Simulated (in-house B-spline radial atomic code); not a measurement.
Checks on a self-consistent run for neutral livermorium, [Rn] 5f13 6d10 7s2 7p4 11s1. Level of theory: Dirac-Hartree-Fock, average of configuration, Fermi nucleus of rms radius 6.12259 fm; calculated with a radial B-spline atomic code at the basis-set limit.

| orbital | q | ε (Eh) | <1/r> | <r²> | small-component weight |
| --- | --- | --- | --- | --- | --- |
| 1s1/2 | 2 | -7796.16019 | 204.359 | 0.00012373 | 0.22563 |
| 2s1/2 | 2 | -1622.69851 | 55.5107 | 0.00174298 | 0.056228 |
| 2p1/2 | 2 | -1584.26428 | 56.7967 | 0.00109882 | 0.057247 |
| 2p3/2 | 4 | -1094.61222 | 29.9883 | 0.00224443 | 0.041858 |
| 3s1/2 | 2 | -443.66979 | 19.1836 | 0.0116392 | 0.019786 |
| 3p1/2 | 2 | -424.27131 | 19.3806 | 0.0100778 | 0.019965 |
| 3p3/2 | 4 | -304.36442 | 12.2971 | 0.0160344 | 0.015441 |
| 3d3/2 | 4 | -273.54764 | 12.1703 | 0.0117095 | 0.015296 |
| 3d5/2 | 6 | -254.16430 | 11.2027 | 0.0131989 | 0.014389 |
| 4s1/2 | 2 | -132.10509 | 8.08165 | 0.0523584 | 0.0077585 |
| 4p1/2 | 2 | -122.36347 | 8.04903 | 0.0504598 | 0.0077141 |
| 4p3/2 | 4 | -87.49171 | 5.6962 | 0.0737191 | 0.0060478 |
| 4d3/2 | 4 | -72.22883 | 5.52008 | 0.0695604 | 0.0057915 |
| 4d5/2 | 6 | -66.80781 | 5.17192 | 0.0760678 | 0.0054461 |
| 5s1/2 | 2 | -37.21372 | 3.70645 | 0.201602 | 0.0029522 |
| 5p1/2 | 2 | -32.67466 | 3.6163 | 0.207548 | 0.0028519 |
| 5p3/2 | 4 | -22.47405 | 2.72934 | 0.29586 | 0.0021904 |
| 4f5/2 | 6 | -46.86207 | 4.95019 | 0.0644102 | 0.0050555 |
| 4f7/2 | 8 | -45.26765 | 4.82186 | 0.0672227 | 0.0049129 |
| 5d3/2 | 4 | -15.73471 | 2.53064 | 0.328177 | 0.0019426 |
| 5d5/2 | 6 | -14.29387 | 2.38989 | 0.357673 | 0.0018081 |
| 6s1/2 | 2 | -8.44773 | 1.70076 | 0.796229 | 0.00095915 |
| 6p1/2 | 2 | -6.63360 | 1.6002 | 0.886661 | 0.00086888 |
| 6p3/2 | 4 | -4.14462 | 1.20926 | 1.34534 | 0.0005842 |
| 5f5/2 | 5.5714 | -6.12693 | 2.05713 | 0.455638 | 0.0013958 |
| 5f7/2 | 7.4286 | -5.79854 | 2.0056 | 0.475752 | 0.0013446 |
| 6d3/2 | 4 | -1.82029 | 0.994996 | 1.95654 | 0.00040838 |
| 6d5/2 | 6 | -1.58769 | 0.928915 | 2.20096 | 0.00036019 |
| 7s1/2 | 2 | -1.36591 | 0.693678 | 4.10218 | 0.00020682 |
| 7p1/2 | 1.3333 | -0.87000 | 0.602313 | 5.33893 | 0.00015743 |
| 7p3/2 | 2.6667 | -0.51169 | 0.434577 | 9.52653 | 8.3678e-05 |
| 11s1/2 | 1 | -0.01989 | 0.0355313 | 1600.58 | 1.0672e-06 |

Electron-electron repulsion V_ee = 17527.8934 hartree.

**Question.** What total energy follows from the eigenvalues?

**Answer.** The eigenvalues count the repulsion twice, so E = Σqε - V_ee = -34673.601 - 17527.893 = -52201.495 hartree; the run printed -52201.495.

**Question.** Does the Dirac virial theorem hold?

**Answer.** For a point nucleus E = -2c²Σq·w, with w the small-component weight. Here Σq·w = 1.3824 and c = 137.0360, so the ratio E/(-2c²Σq·w) is 1.005402; the finite nucleus accounts for the departure from 1.

**Question.** What diamagnetic shielding (Lamb formula) and susceptibility (Langevin formula) do the radii give?

**Answer.** σ = (α²/3)Σq<1/r> = 1272.7/(3·137.036²) = 22591 ppm, and χ = -0.79199×10⁻⁶·Σq<r²> = -1335×10⁻⁶ cm³/mol with Σq<r²> = 1685 bohr². Both are non-relativistic formulas without the paramagnetism of open shells; for so heavy an element the full relativistic shielding is larger by tens of per cent and can be twice as large.

Time and hardware: the calculation behind this took 5.9 s (wall time) on one thread (processor not recorded).
